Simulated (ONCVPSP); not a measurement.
Hardness and transferability of assorted potentials

Generated with ld1.x 7.5 (TM, RRKJ, ultrasoft, PAW), atompaw 4.2 or ONCVPSP 4.0.1. The cutoff is in Ry: for ld1.x and atompaw files where the sum of valence levels is converged to 10 mRy in a Bessel basis, for ONCV files where the hardest occupied wave has 1 mHa per electron of residual kinetic energy. The error is the largest all-electron minus pseudo excitation energy over each file’s own test configurations (ionisations up to +4, promotions, holes and added fractions of an electron), all of which were solved. The labels leave out finer settings (local radius, basis sizes, second energies), which also bear on the numbers. Spin-polarised tests are not counted. The rows are a selection from randomly drawn settings: files with unsolved tests, undetermined cutoffs or missed reference levels are left out.

A true bound ghost makes a file unfit for plane-wave use even where its test errors are small: the radial tests pick states by their node count and pass the ghost by.

```csv
element,potential,cutoff (Ry),largest error (meV),bound ghosts
Fe,"ONCV, BLYP, scalar-relativistic, rc 1.15/1.05/1.20 (spd), local smoothed, core correction no, reference 3s2 3p6 3d6.5 4s1.5, qcut 9.5/13/10.2, projectors 2/2/2",158,+33,none
Pb,"ONCV, PBE, fully relativistic, rc 2.10/2.25/1.55/0.70 (spdf), local smoothed, core correction yes, reference 4f14 5d10 6s2 6p1, qcut 3/3.9/7.9/22.5, projectors 1/3/2/3",488,-72,"s, p3/2, p1/2"
Am,"ONCV, PBE, scalar-relativistic, rc 2.60/2.85/3.20/1.20 (spdf), local smoothed, core correction no, reference 5f6 6s2 6p6 6d1 7s2, qcut 5.5/4.5/5.9/10.7, projectors 2/1/1/2",114,+6.3,"s, p, d"
Cm,"ONCV, LDA (Perdew-Wang 92), scalar-relativistic, rc 2.55/2.80/2.95/1.30 (spdf), local smoothed, core correction no, reference 5f7 6s2 6p6 6d1 7s1, qcut 5.9/3.9/4.2/11.9, projectors 2/2/2/2",113,-17,s
```

**Question.** Fill in the row for No: ONCV, PBE, scalar-relativistic, rc 2.20/2.05/1.75/1.40 (spdf), local smoothed, core correction yes, reference 5f14 6s2 6p6 7s1.5 7p0.5, qcut 6.1/5.3/4.6/12.5, projectors 2/2/2/2.

**Answer.** cutoff 125 Ry, largest error +72 meV, bound ghosts: s.

**Question.** Fill in the row for La: ONCV, PBE, scalar-relativistic, rc 2.55/1.90/4.00/3.90 (spdf), local smoothed, core correction yes, reference 5s2 5p6 5d1 6s1.75, qcut 4.4/3.9/4.2/2.5, projectors 2/1/2/1.

**Answer.** cutoff 58 Ry, largest error -48 meV, bound ghosts: none.

Run times: 6 timed runs behind this needed 4.7 to 9.8 s of wall time each (median 6.3 s), on one thread (processor not recorded).
